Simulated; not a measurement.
Reactions of C₂H₆OSeSi, SMILES `O=CC([SiH3])[SeH]`.

Isolated molecules relaxed with PBE0-D4/def2-TZVP; ΔE leaves out vibrations. CCSD(T)/CBS adds triple-zeta CCSD(T) − MP2 to the extrapolated MP2 energy (def2 sets, frozen cores). DFT in def2-TZVPP. B3LYP here is the variant with VWN-RPA as its local correlation; programs differ in this. def2 core potentials past Kr. For Se, Sn outer-core shells are correlated without core-valence functions, which leaves a few kJ/mol of doubt a bond. Scalar relativity is left out up to krypton. One conformer a species, not always the lowest.

```csv
reaction,PBE0-D4 (kJ/mol),B3LYP-D4 (kJ/mol)
`O=CC([SiH3])[SeH]` + `C=CCN` → `C=C([SeH])CN` + `O=CC[SiH3]`,-20,-19
`O=CC([SiH3])[SeH]` + `BN=C` → `C=NB[SeH]` + `O=CC[SiH3]`,-98,-94
`O=CC([SiH3])[SeH]` + `C[SiH](F)Cl` → `C[Si](F)(Cl)[SeH]` + `O=CC[SiH3]`,-108,-105
`O=CC([SiH3])[SeH]` + `[SeH][SnH3]` → `[SeH][SnH2][SeH]` + `O=CC[SiH3]`,-122,-124
`O=CC([SiH3])[SeH]` → `C=C[Se][SiH2]O`,-173,-177
```

Task: Give the CCSD(T)/CBS values in the same order. (Best estimate.)

Result: the program gave: -16, -97, -105, -126, -187 kJ/mol.

Largest T1 diagnostic: 0.016, for `BN=C`.

Wall times of runs on species here (6 to 12 atoms): PBE0-D4/def2-TZVPP single point (11 runs), 1.2 to 7.5 s each; CCSD(T)/def2-TZVPP single point (11 runs), 12 s to 7.2 min each. They ran on 2 to 4 threads of various Arm Neoverse processors (where recorded). Some hosts were shared with other jobs. The program was a development build.
